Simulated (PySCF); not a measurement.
How the electrostatic solvation energy scales with the dielectric constant

System: I2Sn (SMILES [I][Sn][I]), singlet, geometry from GFN2-xTB (such geometries of metal compounds can be far from the true shape) (core potentials on I, Sn). Level: PySCF with PBE0/def2-SVP. Sums are taken with unrounded values, so a last digit can differ.

IEF-PCM at a fixed geometry gives E(solvent) - E(gas) = -3.82 kcal/mol in 2-propanol (ε = 19.264). Other solvents: dichloromethane (ε = 8.93), chloroform (ε = 4.7113), toluene (ε = 2.3741).

Problem. Estimate the other solvents by scaling with f(ε) = (ε - 1)/(2ε + 1) (Onsager, for a dipole).

Solution. f = 0.4621 for 2-propanol; each estimate is -3.82 × f(ε)/0.4621.
| solvent | f(ε) | estimate (kcal/mol) | IEF-PCM run (kcal/mol) |
|---|---|---|---|
| dichloromethane | 0.4205 | -3.48 | -3.41 |
| chloroform | 0.3561 | -2.94 | -2.80 |
| toluene | 0.2390 | -1.98 | -1.79 |
The scaling leaves out higher multipoles, the cavity's shape and the solute's polarisation. Cavity and dispersion terms are in neither column.
